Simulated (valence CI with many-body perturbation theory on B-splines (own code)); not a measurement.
## Which ion has this spectrum?

A relativistic CI+MBPT calculation for an atom or ion with 16 electrons gives these levels (Ry):

```tsv
J	Parity	E	g
2	even	0.000	1.31
0	even	2.373	
2	odd	28.066	1.03
3	odd	29.095	1.04
1	odd	29.169	1.05
0	odd	29.224	
2	even	57.374	0.76
0	even	60.511	
4	odd	60.578	1.22
2	odd	61.722	1.19
3	odd	63.687	1.20
1	odd	65.138	1.06
3	even	90.624	1.05
2	even	91.893	1.14
```

The energies are calculated, and their last digits are not significant.

Problem. Which is it?
A. Bh91+
B. Rf88+
C. Ds94+
D. Sg90+

Solution. A. Bh91+, ground level (3s^2 3p1/2^2 3p3/2^2) J=2.

Time and hardware: the calculation behind this needed 5.7 min of wall time on one thread of Intel Xeon at 2.3 GHz. The host was shared, so the time is rough.
